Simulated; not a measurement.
Values are calculated unless marked as measured or tabulated.
Species: Rf IV. Configuration: [Rn] 5f13.5 6d0.5 7s1 (fractional occupations, a model configuration). Code: a radial shooting solver on a logarithmic mesh with Libxc functionals. Model: Dirac Kohn-Sham, LDA (Slater exchange, Perdew-Wang correlation), spin-unpolarised, spherical densities, finite nucleus; open shells fill j = l - 1/2 first; Fermi nuclear charge, rms radius 5.95 fm (estimated from 0.836 A^(1/3) + 0.57 fm).

Normalised radial functions P(r) = r R(r) (large component), r in bohr:

```
   r/bohr * 5f7/2 (the largest magnitude, 1.11, reaches the edge; | marks zero)
 0.002655                             *
 0.003628                             *
 0.004916                             *
 0.006716                             *
 0.009176                             *
  0.01244                             *
  0.01699                             *
  0.02321                             *
  0.03145                             *
  0.04297                             |*
  0.05871                             | *
   0.0802                             |    *
   0.1087                             |        *
   0.1485                             |            *
   0.2029                             |              *
   0.2749                             |        *
   0.3756                         *   |
   0.5131          *                  |
   0.6954  *                          |
   0.9501    *                        |
    1.298            *                |
    1.773                     *       |
    2.403                          *  |
    3.283                            *|
    4.485                             *
    6.079                             *
    8.304                             *
```

5f7/2: eigenvalue -47.034 eV, 1 radial node at r = 0.347 bohr, <r> = 0.940 bohr, 90 % of the charge inside 1.47 bohr.

Run time: the calculation behind this took 0.29 s on one thread (processor not recorded).
